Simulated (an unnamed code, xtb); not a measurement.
One start, two levels: SnCl3 (intended: SMILES [Cl][Sn]([Cl])[Cl]), every atom displaced at random, sigma 0.30 A.

```xyz
4

Sn    -0.0517     0.6513     0.0869
Cl     0.0429     1.1924    -1.7821
Cl     1.6262     0.3863     1.4478
Cl    -1.6173    -2.2301     0.2475
```
Charge 0, spin multiplicity 2.

With GFN2-xTB as run in xtb 6.7.1 the first stationary point (minimum) lies 72.7 kcal/mol below the start; the intended bonds are there; point group C3v.

Question: What does PBE0/def2-TZVP with def2 ECPs, unrestricted as run in the unnamed code give from the same start?

Answer: The same connectivity: the first stationary point (minimum) lies 86.9 kcal/mol below the start; the intended bonds are there; point group C3v.
Bonds (Å): Sn1–Cl2 2.332, Sn1–Cl3 2.332, Sn1–Cl4 2.332; angles (°): Cl2–Sn1–Cl3 107.8, Cl2–Sn1–Cl4 107.8, Cl3–Sn1–Cl4 107.8. Spin–orbit coupling is left out, which matters for heavy atoms.
GFN2-xTB: This xTB method has no spin polarisation; the multiplicity only sets the occupations.
PBE0: <S²> = 0.75. Bonds are judged by distance (1.2 times the sum of covalent radii, 1.32 for bridging hydrogen, 1.5 where pieces are held stiffly; atoms across a flat four-ring of two O, N, S or halogen bridges, and doubly bridged s-block atoms, are not joined).
